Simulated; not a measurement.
CH7AlBNSi, SMILES `C[N]1B[SiH2][AlH]1` at its PBE0-D4/def2-TZVP geometry, where that method's forces vanish. The species carries charge 0 and has multiplicity 1.

```tsv
atom	x (Å)	y (Å)	z (Å)
C1	-1.6062	-0.7211	-0.8714
N2	-0.3709	-0.2138	-0.3077
B3	-0.2709	0.3698	0.9703
Si4	1.6908	0.8959	1.2356
Al5	1.3597	-0.1112	-0.9099
H6	-2.4355	-0.5888	-0.1726
H7	-1.5212	-1.7859	-1.1068
H8	-1.8545	-0.2023	-1.8019
H9	-1.2333	0.4823	1.6822
H10	1.9983	2.3495	1.3388
H11	2.4530	0.1701	2.2894
H12	1.7906	-0.6444	-2.3461
```

Task: For each bond, give half the difference of the two atoms' forces along it (eV/Å; positive pushes the atoms apart) under PBE-D4, r2SCAN-D4, B3LYP-D4, ωB97M-V in def2-TZVPP. (An estimate is asked.)

Result: the program gave:
```csv
bond,length (Å),PBE-D4,r2SCAN-D4,B3LYP-D4,ωB97M-V
C1–N2,1.449,-0.01,0.16,0.26,0.31
C1–H6,1.092,0.09,-0.07,-0.08,-0.10
C1–H7,1.094,0.09,-0.05,-0.08,-0.11
C1–H8,1.094,0.09,-0.05,-0.08,-0.11
N2–B3,1.409,0.21,0.13,0.00,0.00
N2–Al5,1.835,0.17,-0.04,0.02,-0.05
B3–Si4,2.048,-0.13,-0.01,0.10,0.07
B3–H9,1.202,0.03,-0.05,-0.17,-0.15
Si4–Al5,2.393,-0.03,0.01,0.15,0.08
Si4–H10,1.489,0.09,-0.02,-0.08,-0.10
Si4–H11,1.489,0.09,-0.02,-0.08,-0.10
Al5–H12,1.591,0.02,-0.01,-0.16,-0.15
```

B3LYP here is the variant with VWN-RPA as its local correlation; programs differ in this.

Wall times of runs on this molecule (12 atoms): PBE-D4/def2-TZVPP single point, 3.2 s; PBE0-D4/def2-TZVPP single point, 3.6 s; r2SCAN-D4/def2-TZVPP single point, 6 s; B97M-V/def2-TZVPP single point, 12 s; PBE0-D4/def2-TZVP relaxation, 1.7 min; PBE0-D4/def2-TZVP vibrational analysis, 3 min. They ran on 4 threads of Arm Neoverse V1. The hosts were shared with other jobs. The program was a development build.
